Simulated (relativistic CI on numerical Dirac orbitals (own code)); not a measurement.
## Forbidden transitions in Pa¹²⁺

Calculated at this level of theory: Dirac-Coulomb-Breit CI, KLI orbitals optimised for each configuration, model QED (radiative potential, 1s self-energy scaled to tabulated hydrogen-like ionisation energies), unscaled Slater integrals (own radial code, finite nucleus).

Configurations in the expansion (outside the closed core [Kr] 4d10 4f14 5s2): 5p6 5d10 6s, 5p6 5d10 6p, 5p6 5d10 5f, 5p6 5d10 6d, 5p6 5d9 6s 5f, 5p6 5d10 6f, 5p6 5d9 6s2, 5p6 5d10 6g, 5p6 5d10 7s, 5p6 5d9 6s 6p, 5p6 5d10 7p, 5p6 5d9 6s 5g, 5p6 5d10 5g, 5p6 5d10 7d, 5p6 5d10 8s, 5p5 5d10 6s 5f, 5p6 5d9 6s 6d, 5p6 5d10 8p, 5p6 5d10 9s, 5p6 5d9 6s 7s. Double excitations out of closed p, d and f shells are left out; levels of such configurations are missing from the list, as are those of other unlisted configurations, and high levels can miss mixing partners.

```csv
λ vac (Å),Lower,Upper,Type,A (s⁻¹),gf,Branching (%)
168.91,5p6 5d10 5f 2F°_7/2 [5],5p6 5d9 6s 5f 2G°_9/2 [70],E2,1.26e+06,5.39e-05,98.8
169.09,5p6 5d10 5f 2F°_5/2 [4],5p6 5d9 6s 5f 2H°_9/2 [68],E2,1.01e+05,4.34e-06,86.7
171.21,5p6 5d10 5f 2F°_7/2 [5],5p6 5d9 6s 5f 2H°_9/2 [68],E2,1.14e+04,5.03e-07,9.8
172.96,5p6 5d10 5f 2F°_7/2 [5],5p6 5d9 6s 5f 2H°_11/2 [66],E2,8.92e+05,4.80e-05,99.5
173.86,5p6 5d10 5f 2F°_5/2 [4],5p6 5d9 6s 5f 4H°_9/2 [59],E2,7.51e+05,3.40e-05,98.7
175.65,5p6 5d10 5f 2F°_5/2 [4],5p6 5d9 6s 5f 4H°_7/2 [55],E2,2.79e+05,1.03e-05,4.3
183.21,5p6 5d10 5f 2F°_5/2 [4],5p6 5d9 6s 5f 2G°_9/2 [46],E2,4.56e+04,2.29e-06,9.6
185.70,5p6 5d10 5f 2F°_7/2 [5],5p6 5d9 6s 5f 2G°_9/2 [46],E2,4.31e+05,2.23e-05,90.4
188.51,5p6 5d10 5f 2F°_5/2 [4],5p6 5d9 6s 5f 2G°_9/2 [39],E2,1.37e+05,7.30e-06,36.1
189.93,5p6 5d10 5f 2F°_5/2 [4],5p6 5d9 6s 5f 2G°_7/2 [38],E2,4.77e+05,2.06e-05,6.1
190.36,5p6 5d10 5f 2F°_7/2 [5],5p6 5d9 6s 5f 4G°_11/2 [42],E2,1.44e+05,9.36e-06,100.0
191.07,5p6 5d10 5f 2F°_5/2 [4],5p6 5d9 6s 5f 4F°_9/2 [36],E2,1.20e+05,6.58e-06,98.9
191.15,5p6 5d10 5f 2F°_7/2 [5],5p6 5d9 6s 5f 2G°_9/2 [39],E2,2.42e+05,1.33e-05,63.8
192.93,5p6 5d10 5f 2F°_7/2 [5],5p6 5d9 6s 5f 2H°_11/2 [37],E2,4.69e+05,3.14e-05,100.0
195.16,5p6 5d10 5f 2F°_5/2 [4],5p6 5d9 6s 5f 4H°_9/2 [27],E2,4.12e+05,2.35e-05,99.4
199.48,5p6 5d10 5f 2F°_7/2 [5],5p6 5d9 6s 5f 4H°_11/2 [26],E2,8.60e+04,6.16e-06,99.4
203.14,5p6 5d10 5f 2F°_7/2 [5],5p6 5d9 6s 6p 4F°_9/2 [22],E2,1.04e+03,6.43e-08,8.7
340.63,5p6 5d10 6s 2S_1/2 [1],5p6 5d10 5f 2F°_7/2 [5],E3,5.10e-01,7.09e-11,10.0
859.14,5p6 5d10 6p 2P°_1/2 [2],5p6 5d10 5f 2F°_5/2 [4],E2,1.18e+03,7.81e-07,100.0
914.99,5p6 5d9 6s 6p 4P°_5/2 [10],5p6 5d9 6s 6p 4F°_9/2 [22],E2,1.33e+03,1.67e-06,11.2
1083.9,5p6 5d9 6s 6p 4F°_7/2 [12],5p6 5d9 6s 6p 4F°_9/2 [22],E2,2.53e+02,4.45e-07,2.1
1083.9,5p6 5d9 6s 6p 4F°_7/2 [12],5p6 5d9 6s 6p 4F°_9/2 [22],M1,9.09e+03,1.60e-05,76.2
1520.4,5p6 5d9 6s 5f 2H°_11/2 [37],5p6 5d9 6s 5f 2H°_9/2 [68],M1,2.80e+03,9.70e-06,2.4
13666.2,5p6 5d10 5f 2F°_5/2 [4],5p6 5d10 5f 2F°_7/2 [5],M1,4.52e+00,1.01e-06,88.9
```

Terms are leading LS components. Brackets give the number of a level in order of energy, since labels repeat. The list gives strong lines, with weight on those to low levels, among the lowest 168 of 192 levels, so that lines to higher ones, which can be the strongest, are missing. Levels whose partners in the same complex of configurations lie outside the list can be far off, and so can their lines. Rates are taken at the computed energies, electric ones in the length gauge.

At this charge transitions that keep the count of f electrons are usually good to a few per cent. Levels and lines within the n = 5 or 6 shells can be off by up to 10 % or somewhat more, and those that change n by about 2 %, since core polarisation is missing. Levels that differ in their count of f electrons can be misplaced by several ten thousand cm⁻¹, since the correlation energy of f electrons is missing or only estimated; rates across such gaps can be off by orders of magnitude.

Problem. From the table, what is the radiative lifetime of 5p6 5d9 6s 6p 4F°_9/2?

Solution. The listed rates from this level add up to about 1.17e+04 s⁻¹, 98 % of its decay; with all channels τ = 8.38e-05 s.

LS names give the leading component of a level, which can be under half, so a name can repeat, a term be missing and a line seem to break the LS rules.

Run time: the run behind this needed 1.9 s on one thread of Intel Xeon Platinum 8559C (Emerald Rapids). The host was shared with other jobs, which can slow a run.
